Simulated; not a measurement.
Input:

Input:
```yaml
crystal:
  periodic: [false, false, false]
  atoms:
    - {symbol: P, position_ang: [-1.07569836, -0.30932870, 0.51171627]}
    - {symbol: P, position_ang: [1.05153784, 0.19344035, 0.53944796]}
    - {symbol: H, position_ang: [-1.47439235, 0.97034752, 0.35197887]}
    - {symbol: H, position_ang: [-1.14798444, -0.59026332, -0.86624101]}
    - {symbol: H, position_ang: [1.43336888, -1.09446967, 0.15710158]}
    - {symbol: H, position_ang: [1.19700550, 0.72376899, -0.73060089]}
basis:
  gaussian:
    orbitals: def2-TZVP
hamiltonian:
  xc: b3lyp
  dispersion: d3bj
total_charge: -1
magnetization: {spin_polarized: true, initial_magnetization: 1}
relax: {f_tol: 0.002, max_steps: 150}
```

### Question
Which total energy does the run end on?

### Answer
-685.15666 Eh (B3LYP-D3(BJ)/def2-TZVP). The basis has 98 functions.
